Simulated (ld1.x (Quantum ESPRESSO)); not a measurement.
**Which change was made? (Ra, TM)**

```
Element                 : radium
Generator               : ld1.x (Quantum ESPRESSO) 7.5
Type                    : norm-conserving Troullier–Martins (Kleinman–Bylander form)
Functional              : PBEsol
Relativity              : scalar-relativistic
Frozen core             : [Xe] 4f14 5d10 6s2
Valence charge          : 8
Reference configuration : 6p6 6d0.5 7s1.5 7p0
Partial waves           : 6p (bound): rc 2.30 bohr; 6d (bound): rc 4.20 bohr; 7s (bound): rc 3.85 bohr
Local potential         : the s channel
Core correction         : Bessel-smoothed model core, default radius (core density twice the valence density)
```

Cutoffs, loose and tight: the cutoffs (Ry, on a coarse ladder) from which the occupation-weighted sum of valence levels, in a spherical-Bessel basis at the reference potential, stays within 10 and 1 mRy of its value at 400 Ry. They do not see the model core or the augmentation charge, which bear on the density cutoff. Test errors are all-electron minus pseudo excitation energies from the reference, over the configurations 6p6 6d0 7s2 7p0; 6p6 6d0 7s1 7p0; 6p6 6d0 7s0 7p0; 6p6 6d0 7s1 7p1; 6p6 6d1 7s1 7p0; 6p6 6d0 7s1.5 7p0; 6p6 6d0 7s0 7p1; variants that change the core or the reference have their own tests.

The base gives: outcome: generated; cutoff, loose: 30 Ry; cutoff, tight: 40 Ry; bound ghosts: none; largest test error (meV): -365.

On the changes marked as counting shells twice: ld1.x takes every shell without a wave as core, so the model core holds the marked electrons as well and exchange and correlation see them twice. This cancels in the reference configuration, but the file is broken for other ones, and its errors say nothing about a proper core correction.

(1) After one change the result is: outcome: generated; cutoff, loose: 35 Ry; cutoff, tight: 70 Ry; bound ghosts: none; largest test error (meV): -242. Which change was it?
A. wave 6p (bound): rc 2.30 bohr becomes 6p (bound): rc 1.76 bohr
B. all radii but the core radius scaled by about 0.76 (s 2.94, p 1.76, d 3.20 bohr)
C. reference 6p6 6d0 7s1 7p1 (7p counted twice)
D. fully relativistic

Answers

(1) B. The others give: wave 6p (bound): rc 2.30 bohr becomes 6p (bound): rc 1.76 bohr → outcome: generated; cutoff, loose: 35 Ry; cutoff, tight: 70 Ry; bound ghosts: none; largest test error (meV): -365 | reference 6p6 6d0 7s1 7p1 (7p counted twice) → outcome: generated, misses its reference levels by 0.20 eV; cutoff, loose: 30 Ry; cutoff, tight: 40 Ry; bound ghosts: none; largest test error (meV): +151 | fully relativistic → outcome: generated; cutoff, loose: 25 Ry; cutoff, tight: 40 Ry; bound ghosts: none; largest test error (meV): -397.

Time and hardware: 5 timed runs behind this took 1.7 to 2.4 s of wall time each (median 1.7 s), on one thread (processor not recorded).
